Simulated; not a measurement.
Reaction (substitution at a C–C bond): `O=C[CH2][GeH3]` + `COCO` → `COCOC=O` + `[CH3][GeH3]`

Program: an electronic-structure code. Geometries: PBE0-D4/def2-TZVP. ΔE: electronic, gas phase. CCSD(T)/CBS is the MP2 limit (def2-TZVPP, def2-QZVPP) plus CCSD(T) − MP2 in def2-TZVPP, frozen cores. This one scheme is used for every species. Functionals use def2-TZVPP. B3LYP here is the variant with VWN-RPA as its local correlation; programs differ in this. For Ge outer-core shells are correlated without core-valence functions, which leaves a few kJ/mol of doubt a bond. Scalar relativity is left out up to krypton. One conformer a species, not always the lowest.

`O=C[CH2][GeH3]`:

```xyz
10

O     2.224    0.946   -0.028
C     1.245    0.667    0.613
C    -0.150    0.785    0.121
Ge   -0.785   -0.977   -0.523
H     1.347    0.260    1.644
H    -0.824    1.085    0.927
H    -0.207    1.488   -0.712
H    -0.637   -2.014    0.602
H    -2.265   -0.841   -0.908
H     0.050   -1.399   -1.737
```

`COCO`:

Cartesian coordinates in Å:
```
C -0.879 -0.338 0.955
O 0.494 -0.331 0.636
C 0.805 0.484 -0.447
O 0.298 0.013 -1.662
H -1.006 -0.990 1.819
H -1.226 0.671 1.214
H -1.484 -0.715 0.125
H 1.898 0.546 -0.460
H 0.374 1.485 -0.322
H 0.727 -0.825 -1.858
```

`COCOC=O`:

Z-matrix (Å, degrees):
```
C
O 1 1.412
H 1 1.094 2 111.4
H 1 1.089 2 106.9 3 -119.4
H 1 1.097 2 110.8 3 121.7
C 2 1.364 1 114.1 3 -66.9
O 6 1.443 2 108.6 1 71.3
H 6 1.090 2 108.4 1 -170.6
H 6 1.097 2 112.9 1 -48.1
C 7 1.328 6 115.5 2 179.7
O 10 1.197 7 125.7 6 -0.2
H 10 1.100 7 109.6 6 179.9
```

`[CH3][GeH3]`:

Cartesian coordinates in Å:
```
C 0.764 0.586 0.382
Ge -0.676 -0.519 -0.338
H 0.731 1.584 -0.057
H 0.665 0.678 1.464
H 1.733 0.139 0.157
H -2.045 0.113 -0.027
H -0.635 -1.926 0.284
H -0.537 -0.655 -1.865
```

| level | ΔE (kJ/mol) | difference from CCSD(T)/CBS |
| --- | --- | --- |
| PBE-D4 | -42.5 | -6.6 |
| r2SCAN-D4 | -47.9 | -12.0 |
| PBE0-D4 | -41.4 | -5.5 |
| B3LYP-D4 | -42.5 | -6.6 |
| B2PLYP | -43.5 | -7.6 |
| HF/def2-TZVPP | -46.7 | -10.8 |
| HF/def2-QZVPP | -46.3 | -10.4 |
| MP2/def2-QZVPP | -36.6 | -0.7 |
| SCS-MP2/def2-QZVPP | -37.0 | -1.1 |
| MP2/CBS(def2) | -34.9 | 1.0 |
| CCSD(T)/CBS | -35.9 | 0 |

Largest T1 diagnostic among the species: 0.014.

In def2-TZVPP, CCSD(T) changes the Hartree–Fock value by +6.6 kJ/mol (the triples alone add −1.2 kJ/mol) and MP2 changes it by +7.6 kJ/mol.

CCSD(T)/CBS has its own doubt, a few kJ/mol and more with outer-core shells, so smaller differences from it don't rank the levels.

Wall-clock times of runs on species here (8 to 12 atoms): PBE-D4/def2-TZVPP single point (4 runs), 1.8 to 2.6 s each on 2 to 4 threads; B3LYP-D4/def2-TZVPP single point (4 runs), 3.2 to 6 s each on 2 to 4 threads; r2SCAN-D4/def2-TZVPP single point (4 runs), 3.4 to 4.6 s each on 2 to 4 threads; PBE0-D4/def2-TZVP relaxation (4 runs), 9.5 to 37 s each on 2 to 4 threads; CCSD(T)/def2-QZVPP single point, 31 s on one NVIDIA H100 GPU, with 2 threads; PBE0-D4/def2-TZVP vibrational analysis (2 runs), 84 s to 3.2 min each on 2 to 4 threads. They ran on AMD EPYC 7R13 or Arm Neoverse V2 (where recorded). Some hosts and some GPUs were shared with other jobs. The program was a development build.
